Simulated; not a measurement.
Species: Cm. Configuration: [Rn] 5f7 6d1 7s2 (the NIST ground configuration).

All-electron calculation, scalar-relativistic Kohn-Sham, LDA (Slater exchange, VWN5 correlation), spin-polarised, spherical densities, finite nucleus; open shells are filled with parallel spins first (spin-orbit coupling, left out, can overturn this in heavy ions); Fermi nuclear charge, rms radius 5.8153 fm; hard spherical wall at 3.5 bohr. Program: a radial shooting solver on a logarithmic mesh with Libxc functionals.

Energy parts (hartree):
| part | energy |
|---|---|
| total | -31182.4074 |
| kinetic | 37310.8252 |
| electron-nucleus | -79580.5121 |
| Hartree | 11583.1393 |
| exchange-correlation | -495.8598 |

Orbitals (lengths in bohr, moments of r in powers of bohr; <r^-3> diverges for s and p1/2; r(max) is where P^2 peaks):
\begin{tabular}{lrrrr}
orbital & occ. & eigenvalue (hartree) & r(max) & <r^-3> \\ \hline
1s down & 1 & -4725.688 & 0.007518 & - \\
1s up & 1 & -4725.688 & 0.007518 & - \\
2s up & 1 & -898.0502 & 0.04522 & - \\
2s down & 1 & -898.0475 & 0.04522 & - \\
2p up & 3 & -735.1881 & 0.03910 & 57000 \\
2p down & 3 & -735.1857 & 0.03910 & 57000 \\
3s up & 1 & -229.5386 & 0.1283 & - \\
3s down & 1 & -229.5095 & 0.1283 & - \\
3p up & 3 & -184.7729 & 0.1321 & 14050 \\
3p down & 3 & -184.7426 & 0.1321 & 14060 \\
3d up & 5 & -148.2768 & 0.1082 & 1501 \\
3d down & 5 & -148.2519 & 0.1082 & 1502 \\
4s up & 1 & -59.58487 & 0.2850 & - \\
4s down & 1 & -59.56275 & 0.2851 & - \\
4p up & 3 & -44.97777 & 0.3067 & 3782 \\
4p down & 3 & -44.95719 & 0.3067 & 3782 \\
4d up & 5 & -31.11367 & 0.3093 & 371.3 \\
4d down & 5 & -31.09098 & 0.3093 & 371.3 \\
4f up & 7 & -16.73499 & 0.2660 & 84.52 \\
4f down & 7 & -16.70367 & 0.2661 & 84.54 \\
5s up & 1 & -13.20988 & 0.5854 & - \\
5s down & 1 & -13.11294 & 0.5846 & - \\
5p up & 3 & -8.59054 & 0.6529 & 941.6 \\
5p down & 3 & -8.46999 & 0.6515 & 949.7 \\
5d up & 5 & -3.96266 & 0.7329 & 76.38 \\
5d down & 5 & -3.82159 & 0.7306 & 77.18 \\
6s up & 1 & -1.63355 & 1.237 & - \\
6s down & 1 & -1.49407 & 1.240 & - \\
6p up & 3 & -0.54705 & 1.496 & 149.2 \\
6p down & 3 & -0.43420 & 1.510 & 142.4 \\
5f up & 7 & 0.19503 & 0.9267 & 8.376 \\
5f down & 0 & 0.33820 & 0.9250 & 8.216 \\
6d up & 1 & 0.48926 & 1.992 & 9.893 \\
6d down & 0 & 0.56990 & 2.025 & 9.363 \\
7s up & 1 & 0.73169 & 2.448 & - \\
7s down & 1 & 0.79924 & 2.463 & - \\
7p up & 0 & 1.38739 & 2.620 & 132.4 \\
7p down & 0 & 1.45905 & 2.632 & 133.4 \\
6f up & 0 & 1.60490 & 2.481 & 3.889 \\
6f down & 0 & 1.67311 & 2.499 & 4.051 \\
7d up & 0 & 2.43282 & 2.780 & 18.20 \\
7d down & 0 & 2.51052 & 2.788 & 18.16 \\
\end{tabular}

The highest occupied level is 7s down at 21.748 eV. The configuration is held as typed, so some empty levels lie below it. The spin density at the nucleus is -35.56 e/bohr^3 (1s -0.09, 2s -4.81, 3s -18.31, 4s 13.68, 5s -74.82, 6s 50.14, 7s -1.36). Spin moment in Bohr magnetons: 8. The density falls to 0.001 e/bohr^3 at r = 3.34 bohr.

Time and hardware: the run behind this needed 0.34 s of wall time on one thread (processor not recorded).
